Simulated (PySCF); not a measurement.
A side-by-side comparison of computed properties.

First species: C7H13Al.
Structure used (PBE0-D3(BJ)/def2-SVP), in Å, numbered top down from 1:
```xyz
21
C7H13Al angstrom
C      0.930    1.782   -1.469
C      1.305    0.627   -0.885
C      0.766   -0.724   -1.275
C     -0.617   -0.932   -0.607
C     -0.532   -1.571    0.788
C     -0.013   -0.597    1.861
C     -0.764    0.744    1.807
Al    -1.139    0.945   -0.123
H      1.281    2.750   -1.100
H      0.314    1.791   -2.376
H      1.959    0.683   -0.007
H      1.484   -1.517   -0.999
H      0.649   -0.753   -2.370
H     -1.249   -1.545   -1.266
H      0.086   -2.489    0.780
H     -1.549   -1.893    1.080
H     -0.073   -1.074    2.855
H      1.065   -0.422    1.692
H     -1.744    0.646    2.315
H     -0.232    1.550    2.337
H     -2.019    2.045   -0.874
```

Second species: Ru(C5H4Me)(CO)2F, C8H7FO2Ru (singlet state).
SMILES: `C[c-]12->[Ru+]345([F])(<-[C-]#[O+])(<-[C-]#[O+])<-[cH]([cH]->3[cH]->41)[cH]->52`

Levels: B3LYP/def2-SVPD for HOMO energy, LUMO energy, HOMO–LUMO gap and static isotropic polarisability; TDDFT B3LYP/def2-SVPD for lowest singlet excitation; TDA B3LYP/def2-SVPD for lowest triplet excitation (Tamm–Dancoff). Geometries: PBE0-D3(BJ)/def2-SVP. Each structure is a single optimised conformer of the isolated species (atoms past krypton carry core potentials, spin–orbit coupling is left out); the electronic structure was computed with PySCF and density fitting.

```json
{"property": "HOMO energy", "column X": "-6.31 eV", "column Y": "-6.57 eV"}
{"property": "LUMO energy", "column X": "-1.20 eV", "column Y": "-1.62 eV"}
{"property": "HOMO–LUMO gap", "column X": "5.11 eV", "column Y": "4.95 eV"}
{"property": "lowest singlet excitation", "column X": "4.14 eV", "column Y": "3.36 eV"}
{"property": "lowest triplet excitation (Tamm–Dancoff)", "column X": "4.02 eV", "column Y": "2.90 eV"}
{"property": "static isotropic polarisability", "column X": "108.8 au", "column Y": "127.0 au"}
```

Problem. Which column belongs to which species?

Solution. Column X is the first species and column Y the second. The first has 21 atoms and 68 electrons, the second 19 and 124.

Problem. How does each property change from the first species to the second?

Solution. HOMO energy -0.26 eV; LUMO energy -0.42 eV; HOMO–LUMO gap -0.16 eV; lowest singlet excitation -0.78 eV; lowest triplet excitation (Tamm–Dancoff) -1.12 eV; static isotropic polarisability +18.2 au.

On the first: No computed singlet falls in the visible range (750 to 380 nm, 1.65 to 3.26 eV); S1 lies 0.88 eV above its blue end. In wavenumbers S1 is 33400 cm⁻¹ (1 eV = 8065.54 cm⁻¹).

On the second: The vertical singlet–triplet gap S1 − T1 is 0.46 eV (TDDFT singlet less Tamm–Dancoff triplet; S1: HOMO→LUMO, weight 0.95; T1: HOMO→LUMO, weight 0.96). The principal polarisabilities are 107.2, 124.1 and 149.8 au; their mean is the isotropic value. Atoms past krypton carry effective core potentials; spin–orbit coupling is left out.

Time and hardware: of two timed runs behind this (TDDFT B3LYP/def2-SVPD; inputs of 19 to 21 atoms), the shorter took 4.4 min of wall time and the longer 6.8 min, on one thread of Arm Neoverse V2 or Intel Xeon at 2.5 GHz. The hosts were shared with other jobs.
